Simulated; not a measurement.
The radon ion Rn+, 85 electrons, occupied as [Hg] 6p5. Method: Dirac Kohn-Sham, PBEsol, spin-unpolarised, spherical densities, finite nucleus; open shells are shared between the two j in proportion to 2j + 1; Fermi nuclear charge, rms radius 5.6915 fm; computed with a radial shooting solver on a logarithmic mesh with Libxc functionals.

Normalised radial functions P(r) = r R(r) (large component), r in bohr:

r	5p3/2
0.00124	0.0032
0.001681	0.0057
0.002278	0.0098
0.003062	0.0166
0.00415	0.0282
0.005625	0.0471
0.007623	0.0767
0.01025	0.1194
0.01389	0.1797
0.01882	0.2531
0.02531	0.3213
0.0343	0.3512
0.04649	0.2839
0.063	0.0724
0.08471	-0.2379
0.1148	-0.4768
0.1556	-0.3555
0.2092	0.1674
0.2835	0.6728
0.3842	0.4935
0.5207	-0.3828
0.7001	-1.1439
0.9488	-1.1817
1.286	-0.6794
1.729	-0.2370
2.343	-0.0449
3.175	-0.0041
4.303	-0.0001
5.786	0.0000
7.841	0.0000

5p3/2: eigenvalue -128.23 eV, 3 radial nodes at r = 0.0679, 0.193, 0.463 bohr, <r> = 0.896 bohr, 90 % of the charge inside 1.28 bohr.

Run time: the run behind this took 0.17 s (wall time) on one thread (processor not recorded).
